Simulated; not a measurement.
Program: an electronic-structure code. Geometries: PBE0-D4/def2-TZVP. ΔE: electronic, gas phase. CCSD(T)/CBS is the MP2 limit (def2-TZVPP, def2-QZVPP) plus CCSD(T) − MP2 in def2-TZVPP, frozen cores. This one scheme is used for every species. DFT in def2-TZVPP. Each species was taken in one conformer, which may not be the lowest.

Consider the formal exchange of groups at a C–C bond: `CCCCCCC` + `CCCCCC` → `CCCCCCCCCCCC` + CH₄.

`CCCCCCC`:

Cartesian coordinates in Å:
```
C -2.604 -1.204 1.641
C -2.029 -1.815 0.373
C -1.243 -0.834 -0.487
C 0.021 -0.297 0.164
C 0.817 0.622 -0.746
C 2.085 1.163 -0.105
C 2.872 2.079 -1.025
H -1.820 -0.852 2.316
H -3.206 -1.931 2.192
H -3.247 -0.351 1.408
H -1.382 -2.661 0.635
H -2.846 -2.233 -0.224
H -0.972 -1.325 -1.429
H -1.893 0.007 -0.761
H -0.231 0.244 1.084
H 0.654 -1.139 0.473
H 0.183 1.462 -1.058
H 1.078 0.085 -1.667
H 2.716 0.323 0.207
H 1.822 1.700 0.814
H 2.274 2.944 -1.325
H 3.173 1.557 -1.937
H 3.778 2.454 -0.542
```

`CCCCCC`:

Cartesian coordinates in Å:
```
C -0.998 1.771 -1.300
C -0.121 0.544 -1.484
C 1.007 0.432 -0.465
C 0.559 0.350 0.991
C -0.390 -0.799 1.312
C 0.190 -2.175 1.028
H -1.532 1.750 -0.346
H -1.748 1.845 -2.092
H -0.401 2.688 -1.322
H 0.318 0.562 -2.487
H -0.743 -0.358 -1.449
H 1.670 1.298 -0.575
H 1.618 -0.444 -0.708
H 0.083 1.293 1.280
H 1.450 0.260 1.623
H -1.325 -0.675 0.755
H -0.666 -0.735 2.370
H -0.498 -2.966 1.338
H 0.395 -2.318 -0.035
H 1.131 -2.323 1.567
```

`CCCCCCCCCCCC`:

Cartesian coordinates in Å:
```
C -4.032 -1.516 0.190
C -2.916 -0.908 -0.641
C -1.584 -1.616 -0.458
C -0.449 -0.990 -1.249
C 0.866 -1.735 -1.098
C 2.034 -1.114 -1.854
C 2.443 0.298 -1.438
C 2.929 0.436 0.007
C 1.859 0.753 1.049
C 1.274 2.152 0.922
C 0.246 2.493 1.993
C -1.039 1.687 1.896
H -4.186 -2.568 -0.065
H -3.796 -1.468 1.257
H -4.979 -0.994 0.037
H -3.191 -0.930 -1.702
H -2.799 0.150 -0.381
H -1.321 -1.621 0.608
H -1.691 -2.670 -0.743
H -0.330 0.052 -0.931
H -0.721 -0.950 -2.311
H 0.729 -2.763 -1.454
H 1.117 -1.826 -0.035
H 2.907 -1.769 -1.750
H 1.792 -1.103 -2.924
H 3.248 0.611 -2.110
H 1.622 0.997 -1.626
H 3.450 -0.486 0.292
H 3.684 1.229 0.054
H 1.058 0.011 1.004
H 2.303 0.655 2.047
H 0.813 2.279 -0.065
H 2.094 2.878 0.966
H 0.004 3.559 1.924
H 0.696 2.349 2.983
H -1.760 1.997 2.656
H -1.511 1.823 0.918
H -0.863 0.618 2.030
```

CH₄:

Cartesian coordinates in Å:
```
C 0.000 0.000 0.000
H 0.692 -0.842 0.002
H -0.981 -0.336 -0.335
H 0.369 0.772 -0.675
H -0.080 0.407 1.008
```

CCSD(T)/CBS gives -6.4 kJ/mol.

(1) Another level gave +3.5 kJ/mol. Which?
A. PBE0-D4/def2-TZVPP
B. HF/def2-TZVPP
C. MP2/def2-TZVPP
D. B2PLYP/def2-TZVPP

Largest T1 diagnostic among the species: 0.009.

Answers

(1) D. B2PLYP 3.5, PBE0-D4 -4.8, MP2/def2-TZVPP -8.8, HF/def2-TZVPP 16.3 kJ/mol.

The D4 term adds −16.2 kJ/mol with B3LYP and −11.4 kJ/mol with PBE0; it sums over pairs of atoms, weighted by their polarisabilities, and B3LYP, whose exchange is more repulsive, gets the larger term. In def2-TZVPP, CCSD(T) changes the Hartree–Fock value by −23.6 kJ/mol (the triples alone add −3.8 kJ/mol) and MP2 changes it by −25.1 kJ/mol.

B3LYP here is the variant with VWN-RPA as its local correlation; programs differ in this.

CCSD(T)/CBS has its own doubt, a few kJ/mol and more with outer-core shells, so smaller differences from it don't rank the levels.

Wall-clock times of runs on species here (5 to 38 atoms): PBE0-D4/def2-TZVP vibrational analysis, 1.7 s on 2 threads; PBE0-D4/def2-TZVPP single point (4 runs), 0.25 to 4 s each on 2 to 11 threads, plus one NVIDIA H100 GPU for 3 of the runs; CCSD(T)/def2-QZVPP single point, 4.8 s on 2 threads; MP2/def2-QZVPP single point (3 runs), 4.8 to 29 s each on one NVIDIA H100 GPU, with 2 to 11 threads; CCSD(T)/def2-TZVPP single point (4 runs), 0.55 s to 6.1 min each on 2 to 11 threads, plus one NVIDIA H100 GPU for 3 of the runs; PBE0-D4/def2-TZVP relaxation (4 runs), 0.85 to 35 s each on 2 to 11 threads, plus one NVIDIA H100 GPU for 3 of the runs. The processor was AMD EPYC 7R13 (where recorded). Some hosts and some GPUs were shared, so the times are rough. The program was a development build.
